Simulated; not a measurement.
Consider the substitution at a C–N bond: `NCc1ccccc1` + H–F → `FCc1ccccc1` + NH₃.

Program: an electronic-structure code. Geometries: PBE0-D4/def2-TZVP. ΔE: electronic, gas phase. CCSD(T)/CBS is the MP2 limit (def2-TZVPP, def2-QZVPP) plus CCSD(T) − MP2 in def2-TZVPP, frozen cores. This one scheme is used for every species. Functionals use def2-TZVPP. Each species was taken in one conformer, which may not be the lowest.

`NCc1ccccc1`:

```xyz
17

N     1.821   -1.825    0.913
C     0.518   -1.310    1.322
C    -0.066   -0.264    0.410
C    -0.868   -0.626   -0.668
C    -1.352    0.329   -1.549
C    -1.041    1.668   -1.361
C    -0.249    2.043   -0.286
C     0.232    1.084    0.591
H     2.485   -1.062    0.849
H     1.756   -2.221   -0.018
H    -0.169   -2.158    1.396
H     0.621   -0.903    2.332
H    -1.122   -1.672   -0.814
H    -1.979    0.029   -2.381
H    -1.420    2.416   -2.047
H    -0.010    3.089   -0.127
H     0.844    1.384    1.436
```

H–F:

Z-matrix (Å, degrees):
```
F
H 1 0.920
```

`FCc1ccccc1`:

```xyz
15

F    -0.302   -2.176   -2.048
C    -0.657   -0.851   -1.919
C    -0.207   -0.278   -0.609
C    -0.506    1.048   -0.312
C    -0.102    1.606    0.889
C     0.607    0.843    1.807
C     0.905   -0.478    1.514
C     0.501   -1.039    0.310
H    -0.206   -0.304   -2.755
H    -1.746   -0.788   -2.015
H    -1.060    1.650   -1.026
H    -0.340    2.640    1.110
H     0.923    1.278    2.748
H     1.458   -1.080    2.226
H     0.733   -2.071    0.080
```

NH₃:

Z-matrix (Å, degrees):
```
N
H 1 1.013
H 1 1.013 2 107.1
H 1 1.013 2 107.1 3 -114.5
```

CCSD(T)/CBS gives +0.15 eV.

Another level gave +0.03 eV. Which?
A. BHLYP-D4/def2-TZVPP
B. revPBE-D4/def2-TZVPP
C. RPA@PBE/def2-TZVPP
D. BHLYP/def2-TZVPP

A. BHLYP-D4 0.03, RPA@PBE/def2-TZVPP 0.09, BHLYP -0.02, revPBE-D4 0.14 eV.

Largest T1 diagnostic among the species: 0.010.

From r2SCAN to r2SCAN0 (25 % exact exchange), in def2-TZVPP and without D4, ΔE moves by +0.03 eV. In def2-TZVPP, CCSD(T) changes the Hartree–Fock value by +0.20 eV (the triples alone add +0.02 eV) and MP2 changes it by +0.29 eV.

CCSD(T)/CBS has its own doubt, a few kJ/mol and more with outer-core shells, so smaller differences from it don't rank the levels.

Wall times of runs on species here (2 to 17 atoms): PBE0-D4/def2-TZVPP single point (4 runs), 0.15 to 12 s each on 2 to 4 threads, plus one NVIDIA H100 GPU for one of the runs; BHLYP-D4/def2-TZVPP single point (4 runs), 0.2 to 13 s each on 2 to 4 threads, plus one NVIDIA H100 GPU for one of the runs; PBE0-D4/def2-TZVP vibrational analysis (3 runs), 1.2 s to 10 min each on 2 to 4 threads; MP2/def2-QZVPP single point (2 runs), 9 s to 2.1 min each on 2 to 4 threads, plus one NVIDIA H100 GPU for one of the runs. They ran on AMD EPYC 7R13 or Arm Neoverse V1 (where recorded). Some hosts and some GPUs were shared, and the program was a development build.
